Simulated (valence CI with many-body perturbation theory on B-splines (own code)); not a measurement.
Forbidden lines of Pa⁴⁰⁺

Method: valence CI with perturbative core correlation (CI+MBPT): five valence electrons over a frozen Dirac-Fock core [Kr] 4d10, a basis of 7 s, 7 p, 7 d, 7 f, 4 g, 2 h functions for each j, with the one-electron correlation potential Σ1, the two-electron term Σ2, the three-electron term Σ3, Breit, model QED; selected CI, second order for the rest, scaled by the run's own slope (own B-spline code, finite nucleus).

No measured spectrum was set against this ion. As an estimate, large intervals hold to a few tenths of a per cent, small ones and those within an open d or f shell to about a per cent. Among the levels kept, up to 950 cm⁻¹ of a level comes from second order outside the variational space, and about a tenth of that is noise between levels of different J, which matters for small intervals. Only levels of the ground parity were solved; by the run's estimate the other parity begins above the list, which can be wrong where configurations are misplaced.

Lines 1 to 50 of 120 in falling wavelength, among levels below 664790 cm⁻¹, chosen from the decays that carry over 1 % of a level's rate. Wavelengths and rates use the calculated energies. S is in atomic units (e²a₀⁴ for E2 and M2, e²a₀⁶ for E3), for M1 in squared Bohr magnetons. Weak lines are less certain than strong ones. Lines between different terms over intervals too small for the method are left out, as are lines whose strength nearly cancels. Where a level lies close to another of its J and parity, the split of strength between their lines is uncertain.

Levels are named by their leading jj configuration (3d3/2^4 stands for four electrons in 3d with j = 3/2), which in mixed levels can hold well under half, so a name can repeat and another be missing. Letters in brackets count levels of one name in rising energy.

| λ vac (Å) | Upper | Lower | Type | A (s⁻¹) | S (a.u.) |
| --- | --- | --- | --- | --- | --- |
| 25410 | (4f5/2^3 4f7/2^2) J=21/2 | (4f5/2^3 4f7/2^2) J=19/2 | M1 | 6.36e-01 | 8.51e+00 |
| 17560 | (4f5/2^4 4f7/2) J=13/2 | (4f5/2^4 4f7/2) J=11/2 [a] | M1 | 4.14e+00 | 1.16e+01 |
| 13220 | (4f5/2^3 4f7/2^2) J=17/2 [b] | (4f5/2^3 4f7/2^2) J=19/2 | M1 | 1.04e+00 | 1.61e+00 |
| 9664 | (4f5/2^3 4f7/2^2) J=17/2 [b] | (4f5/2^3 4f7/2^2) J=15/2 [b] | M1 | 1.18e+01 | 7.10e+00 |
| 9464 | (4f5/2^4 4f7/2) J=1/2 | (4f5/2^4 4f7/2) J=3/2 [a] | M1 | 7.79e+01 | 4.90e+00 |
| 7156 | (4f5/2^4 4f7/2) J=11/2 [a] | (4f5/2^4 4f7/2) J=9/2 [a] | M1 | 9.00e+01 | 1.47e+01 |
| 6816 | (4f5/2^4 4f7/2) J=13/2 | (4f5/2^4 4f7/2) J=15/2 | M1 | 3.83e+01 | 6.30e+00 |
| 4951 | (4f5/2^4 4f7/2) J=9/2 [b] | (4f5/2^4 4f7/2) J=7/2 [b] | M1 | 2.19e+02 | 9.86e+00 |
| 4641 | (4f5/2^4 4f7/2) J=11/2 [b] | (4f5/2^4 4f7/2) J=9/2 [b] | M1 | 1.75e+02 | 7.80e+00 |
| 4488 | (4f5/2^4 4f7/2) J=3/2 [b] | (4f5/2^4 4f7/2) J=5/2 [b] | M1 | 2.09e+02 | 2.80e+00 |
| 4413 | (4f5/2^3 4f7/2^2) J=19/2 | (4f5/2^3 4f7/2^2) J=17/2 [a] | M1 | 2.08e+02 | 1.33e+01 |
| 3757 | (4f5/2^4 4f7/2) J=9/2 [b] | (4f5/2^4 4f7/2) J=11/2 [a] | M1 | 6.73e+01 | 1.32e+00 |
| 3310 | (4f5/2^3 4f7/2^2) J=15/2 [b] | (4f5/2^3 4f7/2^2) J=13/2 [a] | M1 | 3.89e+02 | 8.36e+00 |
| 3309 | (4f5/2^3 4f7/2^2) J=17/2 [b] | (4f5/2^3 4f7/2^2) J=17/2 [a] | M1 | 9.60e+00 | 2.32e-01 |
| 3288 | (4f5/2^3 4f7/2^2) J=7/2 [b] | (4f5/2^3 4f7/2^2) J=5/2 [a] | M1 | 5.29e+02 | 5.58e+00 |
| 2768 | (4f5/2^4 4f7/2) J=5/2 [b] | (4f5/2^4 4f7/2) J=7/2 [b] | M1 | 7.71e+02 | 3.64e+00 |
| 2760 | (4f5/2^4 4f7/2) J=9/2 [a] | (4f5/2^4 4f7/2) J=7/2 [a] | M1 | 2.16e+03 | 1.68e+01 |
| 2463 | (4f5/2^4 4f7/2) J=9/2 [b] | (4f5/2^4 4f7/2) J=9/2 [a] | M1 | 6.82e+01 | 3.78e-01 |
| 2460 | (4f5/2^3 4f7/2^2) J=9/2 [b] | (4f5/2^3 4f7/2^2) J=9/2 [a] | M1 | 4.30e+02 | 2.37e+00 |
| 2434 | (4f5/2^3 4f7/2^2) J=11/2 [b] | (4f5/2^3 4f7/2^2) J=11/2 [a] | M1 | 5.16e+02 | 3.31e+00 |
| 2355 | (4f5/2^4 4f7/2) J=11/2 [b] | (4f5/2^4 4f7/2) J=13/2 | M1 | 2.78e+02 | 1.61e+00 |
| 2252 | (4f5/2^3 4f7/2^2) J=9/2 [c] | (4f5/2^3 4f7/2^2) J=9/2 [a] | M1 | 6.86e+02 | 2.91e+00 |
| 2248 | (4f5/2^3 4f7/2^2) J=13/2 [b] | (4f5/2^3 4f7/2^2) J=11/2 [a] | M1 | 9.20e+02 | 5.42e+00 |
| 2227 | (4f5/2^4 4f7/2) J=7/2 [b] | (4f5/2^4 4f7/2) J=5/2 [a] | M1 | 2.85e+03 | 9.33e+00 |
| 2134 | (4f5/2^3 4f7/2^2) J=17/2 [b] | (4f5/2^3 4f7/2^2) J=15/2 [a] | M1 | 1.02e+01 | 6.63e-02 |
| 2097 | (4f5/2^3 4f7/2^2) J=3/2 [b] | (4f5/2^4 4f7/2) J=3/2 [b] | M1 | 7.21e+02 | 9.85e-01 |
| 2082 | (4f5/2^3 4f7/2^2) J=13/2 [c] | (4f5/2^3 4f7/2^2) J=11/2 [a] | M1 | 2.53e+02 | 1.19e+00 |
| 2068 | (4f5/2^3 4f7/2^2) J=7/2 [b] | (4f5/2^4 4f7/2) J=5/2 [b] | M1 | 2.75e+02 | 7.22e-01 |
| 1968 | (4f5/2^3 4f7/2^2) J=13/2 [c] | (4f5/2^3 4f7/2^2) J=15/2 [a] | M1 | 2.56e+02 | 1.01e+00 |
| 1935 | (4f5/2^3 4f7/2^2) J=9/2 [b] | (4f5/2^4 4f7/2) J=11/2 [b] | M1 | 7.53e+02 | 2.02e+00 |
| 1928 | (4f5/2^3 4f7/2^2) J=5/2 [c] | (4f5/2^3 4f7/2^2) J=3/2 [a] | M1 | 1.69e+03 | 2.69e+00 |
| 1808 | (4f5/2^3 4f7/2^2) J=7/2 [a] | (4f5/2^4 4f7/2) J=9/2 [b] | M1 | 3.95e+02 | 6.92e-01 |
| 1805 | (4f5/2^3 4f7/2^2) J=9/2 [c] | (4f5/2^4 4f7/2) J=11/2 [b] | M1 | 1.38e+02 | 3.02e-01 |
| 1783 | (4f5/2^3 4f7/2^2) J=5/2 [c] | (4f5/2^4 4f7/2) J=3/2 [b] | M1 | 8.19e+02 | 1.03e+00 |
| 1766 | (4f5/2^4 4f7/2) J=7/2 [b] | (4f5/2^4 4f7/2) J=7/2 [a] | M1 | 1.50e+03 | 2.45e+00 |
| 1731 | (4f5/2^3 4f7/2^2) J=7/2 [c] | (4f5/2^3 4f7/2^2) J=5/2 [a] | M1 | 5.75e+02 | 8.86e-01 |
| 1649 | (4f5/2^3 4f7/2^2) J=15/2 [a] | (4f5/2^4 4f7/2) J=13/2 | M1 | 1.81e+03 | 4.81e+00 |
| 1631 | (4f5/2^3 4f7/2^2) J=5/2 [b] | (4f5/2^4 4f7/2) J=5/2 [b] | M1 | 6.56e+02 | 6.33e-01 |
| 1612 | (4f5/2^3 4f7/2^2) J=11/2 [b] | (4f5/2^4 4f7/2) J=11/2 [b] | M1 | 9.14e+02 | 1.70e+00 |
| 1609 | (4f5/2^4 4f7/2) J=11/2 [b] | (4f5/2^4 4f7/2) J=9/2 [a] | M1 | 1.12e+03 | 2.08e+00 |
| 1556 | (4f5/2^3 4f7/2^2) J=7/2 [b] | (4f5/2^4 4f7/2) J=9/2 [b] | M1 | 4.57e+02 | 5.10e-01 |
| 1528 | (4f5/2^3 4f7/2^2) J=13/2 [b] | (4f5/2^4 4f7/2) J=11/2 [b] | M1 | 1.38e+02 | 2.56e-01 |
| 1494 | (4f5/2^3 4f7/2^2) J=13/2 [a] | (4f5/2^4 4f7/2) J=13/2 | M1 | 8.82e+03 | 1.53e+01 |
| 1450 | (4f5/2^3 4f7/2^2) J=13/2 [c] | (4f5/2^4 4f7/2) J=11/2 [b] | M1 | 1.97e+02 | 3.12e-01 |
| 1447 | (4f5/2^3 4f7/2^2) J=11/2 [a] | (4f5/2^4 4f7/2) J=11/2 [a] | M1 | 7.09e+03 | 9.55e+00 |
| 1429 | (4f5/2^3 4f7/2^2) J=3/2 [b] | (4f5/2^4 4f7/2) J=5/2 [b] | M1 | 3.54e+03 | 1.53e+00 |
| 1377 | (4f5/2^3 4f7/2^2) J=13/2 [a] | (4f5/2^4 4f7/2) J=11/2 [a] | M1 | 5.49e+03 | 7.44e+00 |
| 1371 | (4f5/2^4 4f7/2) J=7/2 [a] | (4f5/2^5) J=5/2 | M1 | 1.77e+04 | 1.35e+01 |
| 1367 | (4f5/2^3 4f7/2^2) J=9/2 [a] | (4f5/2^4 4f7/2) J=9/2 [a] | M1 | 4.62e+03 | 4.37e+00 |
| 1366 | (4f5/2^3 4f7/2^2) J=9/2 [b] | (4f5/2^4 4f7/2) J=9/2 [b] | M1 | 6.48e+03 | 6.13e+00 |

Timing: the run behind this took 6 min of wall time on one thread of Intel Xeon at 2.3 GHz. The host was shared, so the time is rough.
